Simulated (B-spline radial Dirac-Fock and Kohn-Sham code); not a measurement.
Form factor and incoherent scattering function of Am⁸⁺

System: Am⁸⁺, [Xe] 4f14 5d10 5f3 6s2 6p4.

Input of the calculation (task.json; shells as n, l, electrons):

```json
{"items": [{
  "Z": 95,
  "q": 8,
  "cfg": [[1, 0, 2], [2, 0, 2], [2, 1, 6], [3, 0, 2], [3, 1, 6], [3, 2, 10], [4, 0, 2], [4, 1, 6], [4, 2, 10], [4, 3, 14], [5, 0, 2], [5, 1, 6], [5, 2, 10], [5, 3, 3], [6, 0, 2], [6, 1, 4]],
  "A": 243,
  "rrms": 5.9048,
  "do": ["scatter"],
  "s": [0.0, 0.05, 0.1, 0.15, 0.2, 0.25, 0.3, 0.35, 0.4, 0.45, 0.5, 0.6, 0.7, 0.8, 0.9, 1.0, 1.1, 1.2, 1.4, 1.6, 1.8, 2.0, 2.5, 3.0, 3.5, 4.0, 5.0, 6.0],
  "pz": [0, 0.1, 0.2, 0.3, 0.4, 0.5, 0.6, 0.8, 1.0, 1.2, 1.4, 1.6, 1.8, 2.0, 2.5, 3.0, 4.0, 5.0, 7.0, 10.0, 15.0, 20.0, 30.0, 40.0, 60.0, 100.0],
  "hv_scatter": [1000, 2000, 5000, 8047.8, 50000, 200000, 500000, 1000000]
}]}
```

Run with: `python xray_run.py task.json out`

The computed values come from a radial atomic solver: relativistic Hartree-Fock (Dirac-Fock) wave functions, averaged over the configuration. f₀ is the Fourier transform of the spherical electron density, S the Waller-Hartree incoherent function, and s = sin θ/λ.

| s (Å⁻¹) | f₀ | S |
| --- | --- | --- |
| 0 | 87.000 | 0.000 |
| 0.05 | 86.387 | 0.600 |
| 0.1 | 84.624 | 2.242 |
| 0.15 | 81.913 | 4.548 |
| 0.2 | 78.537 | 7.124 |
| 0.25 | 74.797 | 9.702 |
| 0.3 | 70.952 | 12.166 |
| 0.35 | 67.195 | 14.485 |
| 0.4 | 63.644 | 16.660 |
| 0.45 | 60.350 | 18.706 |
| 0.5 | 57.321 | 20.644 |
| 0.6 | 51.976 | 24.290 |
| 0.7 | 47.404 | 27.730 |
| 0.8 | 43.442 | 30.978 |
| 0.9 | 39.980 | 34.017 |
| 1 | 36.938 | 36.837 |
| 1.1 | 34.237 | 39.419 |
| 1.2 | 31.808 | 41.749 |
| 1.4 | 27.569 | 45.706 |
| 1.6 | 23.987 | 48.991 |
| 1.8 | 21.016 | 51.891 |
| 2 | 18.644 | 54.550 |
| 2.5 | 14.866 | 60.418 |
| 3 | 12.739 | 65.180 |
| 3.5 | 11.015 | 68.793 |
| 4 | 9.381 | 71.493 |
| 5 | 6.801 | 75.295 |
| 6 | 5.387 | 77.930 |

f₀ starts at the number of electrons, 87, and has fallen to half at s ≈ 0.80 Å⁻¹. The sum of ⟨r²⟩ over the electrons is 33.60 bohr².
